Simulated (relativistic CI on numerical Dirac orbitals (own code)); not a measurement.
Computed by Dirac-Coulomb-Breit CI, separate exchange-only KLI orbitals for each configuration, model QED (radiative potential, 1s self-energy scaled to tabulated hydrogen-like ionisation energies), unscaled Slater integrals (own radial code, finite nucleus).

The strongest absorption lines from the ground level of an ion, among the configurations computed and to levels below about 153 eV (vacuum wavelength in nm, gf): 9.0068 (0.96), 9.1048 (0.41), 9.1261 (0.12), 9.2583 (0.28), 9.3298 (0.14), 9.4134 (0.2), 9.8311 (0.3), 10.034 (0.22).

Task: Which ion is it?
A. Cm XX
B. Fm XXVI
C. Cf XXIV
D. Cm XXII

Result: D. Cm XXII has 75 electrons and the ground level 5s2 5p6 5d7 4F_9/2; the strongest line goes to 5s2 5p6 5d6 5f 2I°_11/2. The pattern of lines fixes the number of electrons, and along that sequence the line energies rise steadily with the charge (about as its square where n changes within one kind of shell, about linearly where n is kept but much faster in heavy ions where fine structure, which grows about as Z⁴, sets the gap, and irregularly where shells cross), which fixes Z. Configurations outside the model, such as inner-shell arrays, can give stronger lines. At this charge energies of transitions that change n are usually good to better than 1 %, and those within a shell (Δn = 0) to a few per cent. Terms inside the open d or f shell come out 10 to 20 % too wide with unscaled integrals.

LS names give the leading component of a level, which can be under half, so a name can repeat, a term be missing and a line seem to break the LS rules.

Cost: the run behind this needed 3.8 s (wall time) on one thread (processor not recorded).
